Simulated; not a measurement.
Reactions of `CC(C)CCCl`.

Calculated with an electronic-structure code (gas phase, PBE0-D4/def2-TZVP geometries, no zero-point term in ΔE). CBS: MP2 limit from def2 TZ/QZ plus the TZ coupled-cluster correction, frozen cores. This one scheme is used for every species, atoms too. DFT in def2-TZVPP. No spin–orbit coupling; open shells (•) take unrestricted orbitals. Spin–orbit coupling would lower the free atoms: a little for C, Cl. Elements past krypton have def2 core potentials. For Te, Zr outer-core shells are correlated without core-valence functions, so the limit isn't a true one: a few kJ/mol of doubt a bond, and 10 to 20 or more in all where bonds break to atoms. One conformer a species, not always the lowest.

| reaction | CCSD(T)/def2-SVP (eV) | LDA (SPW92) (eV) |
| --- | --- | --- |
| `CC(C)CCCl` → `CC(C)CCl` + `[CH2]` (triplet) | 4.35 | 5.27 |
| `CC(C)CCCl` + H₂S → `CC(C)CCS` + HCl | -0.08 | -0.08 |
| `CC(C)CCCl` → 5 C• + Cl• + 11 H• | 65.77 | 77.54 |
| `CC(C)CCCl` + `[SiH3][TeH]` → `[SiH3][Te]CCl` + `CC(C)C` | 0.40 | 0.29 |
| `CC(C)CCCl` + H₂ → `CCCCCl` + CH₄ | -0.65 | -0.58 |
| `CC(C)CCCl` + H₂Te → `CC(C)[TeH]` + `CCCl` | 0.20 | 0.09 |
| `CC(C)CCCl` + `N=CO` → `C/N=C/O` + `CCCCCl` | 0.28 | 0.27 |
| `CC(C)CCCl` + `C[O][Zr]([NH2])([Cl])[O]C` → `C[O][Zr]([Cl])([NH]C(C)C)[O]C` + `CCCl` | 0.06 | 0.18 |
| `CC(C)CCCl` + `[OH][AlH2]` → `[AlH2][O]CCCl` + `CCC` | 0.46 | 0.59 |

Question: Give the CCSD(T)/CBS values in the same order. (Estimate.)

Answer: the program gave: 4.51, -0.07, 68.37, 0.15, -0.64, -0.07, 0.32, 0.19, 0.60 eV.

Largest T1 diagnostic: 0.016, for `C[O][Zr]([NH2])([Cl])[O]C`.

Wall-clock times of runs on species here (2 to 24 atoms): CCSD(T)/def2-SVP single point (22 runs), 0.1 to 21 s each on 2 to 4 threads, plus one NVIDIA H100 GPU for 4 of the runs; PBE0-D4/def2-TZVP vibrational analysis (19 runs), 0.15 s to 5 min each on 2 to 4 threads, plus one NVIDIA H100 GPU for one of the runs. They ran on various AMD EPYC, Arm Neoverse and Intel Xeon processors (where recorded). Some hosts and some GPUs were shared, and the program was a development build.
